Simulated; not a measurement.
Effect of the nuclear size on neutral francium, [Rn] 7s1. Method: Dirac Kohn-Sham, LDA (Slater exchange, Perdew-Wang correlation), spin-unpolarised, spherical densities, finite nucleus; Fermi nuclear charge, rms radius 5.6951 fm; computed with a radial shooting solver on a logarithmic mesh with Libxc functionals. The rms radius is varied about that value; shifts are against it.

rms radius (fm),total energy shift (eV),density at nucleus (e/bohr^3),1s1/2 shift (meV),2s1/2 shift (meV),5p1/2 shift (meV),6s1/2 shift (meV),6p1/2 shift (meV),7s1/2 shift (meV),7p1/2 (empty) shift (meV)
4.5618,-80.9,4.544e+06,-31800,-5080,0.283,-10.8,1.12,-0.561,0.377
5.4274,-19.9,4.168e+06,-7830,-1250,0.066,-2.67,0.276,-0.138,0.093
5.6951,0,4.069e+06,0.000,0.000,0.000,0.000,0.000,0.000,0.000
6.1735,36.8,3.909e+06,14500,2310,-0.117,4.92,-0.510,0.255,-0.171
6.6234,72.7,3.775e+06,28600,4570,-0.224,9.73,-1.01,0.504,-0.339

Slopes of the eigenvalues against <r^2> in GHz/fm^2, as finite differences over the two radii next to the reference (eigenvalue slopes, not the field-shift constants of lines): 1s1/2 623000, 2s1/2 99500, 5p1/2 -5.11, 6s1/2 212, 6p1/2 -22.0, 7s1/2 11.0, 7p1/2 (empty) -7.38.

Timing: 5 timed runs behind this took 0.18 s of wall time each, on one thread (processor not recorded).
